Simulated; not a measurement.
C₂H₈ClNO₂Ti (`C[NH][Ti]([OH])([Cl])[O]C`). Charge 0, multiplicity 1. Geometry: relaxed with PBE0-D4/def2-TZVP. It is one conformer, not always the lowest.

```xyz
15

C    -0.095    2.266   -0.232
N    -1.101    1.233   -0.227
Ti   -0.886   -0.608   -0.402
O    -2.404   -1.371    0.161
Cl   -0.496   -1.084   -2.559
O     0.574   -1.097    0.448
C     1.875   -1.521    0.693
H     0.898    1.818   -0.309
H    -0.117    2.865    0.686
H    -0.213    2.944   -1.086
H    -2.043    1.595   -0.137
H    -2.677   -2.128    0.678
H     2.471   -0.698    1.099
H     1.873   -2.341    1.419
H     2.339   -1.871   -0.234
```

(1) What is the dipole moment at ωB97M-V/def2-TZVPP? (Estimate.)

(2) And with PBE, r2SCAN, B3LYP? (Estimate.)

(3) Give the Mulliken charges with ωB97M-V, PBE, r2SCAN in def2-TZVPP. (Best estimate.)

Results:

(1) The program gave: 3.44 D, with components (0.73, 0.57, 3.31) D in this frame, pointing from negative to positive charge.

(2) The program gave: PBE 3.44 D, r2SCAN 3.50 D, B3LYP 3.44 D.

(3) The calculation gave: 
```json
{"atom": "C1", "ωB97M-V": "-0.22", "PBE": "-0.17", "r2SCAN": "-0.03"}
{"atom": "N2", "ωB97M-V": "-0.29", "PBE": "-0.28", "r2SCAN": "-0.36"}
{"atom": "Ti3", "ωB97M-V": "0.87", "PBE": "0.79", "r2SCAN": "0.96"}
{"atom": "O4", "ωB97M-V": "-0.41", "PBE": "-0.40", "r2SCAN": "-0.46"}
{"atom": "Cl5", "ωB97M-V": "-0.27", "PBE": "-0.30", "r2SCAN": "-0.33"}
{"atom": "O6", "ωB97M-V": "-0.48", "PBE": "-0.43", "r2SCAN": "-0.49"}
{"atom": "C7", "ωB97M-V": "-0.18", "PBE": "-0.14", "r2SCAN": "0.01"}
{"atom": "H8", "ωB97M-V": "0.09", "PBE": "0.08", "r2SCAN": "0.04"}
{"atom": "H9", "ωB97M-V": "0.12", "PBE": "0.09", "r2SCAN": "0.06"}
{"atom": "H10", "ωB97M-V": "0.13", "PBE": "0.10", "r2SCAN": "0.06"}
{"atom": "H11", "ωB97M-V": "0.11", "PBE": "0.14", "r2SCAN": "0.14"}
{"atom": "H12", "ωB97M-V": "0.17", "PBE": "0.19", "r2SCAN": "0.20"}
{"atom": "H13", "ωB97M-V": "0.12", "PBE": "0.10", "r2SCAN": "0.06"}
{"atom": "H14", "ωB97M-V": "0.12", "PBE": "0.10", "r2SCAN": "0.06"}
{"atom": "H15", "ωB97M-V": "0.13", "PBE": "0.11", "r2SCAN": "0.07"}
```

B3LYP here is the variant with VWN-RPA as its local correlation; programs differ in this.

Wall times of runs on this molecule (15 atoms): PBE0-D4/def2-TZVPP single point, 4.2 s; B97M-V/def2-TZVPP single point, 4.7 s; wB97M-V/def2-TZVPP single point, 6.5 s; PBE0-D4/def2-TZVP relaxation, 31 s; PBE0-D4/def2-TZVP vibrational analysis, 3.5 min. They ran on one NVIDIA H100 GPU, with 3 threads (processor not recorded). Some GPUs were shared, and the program was a development build.
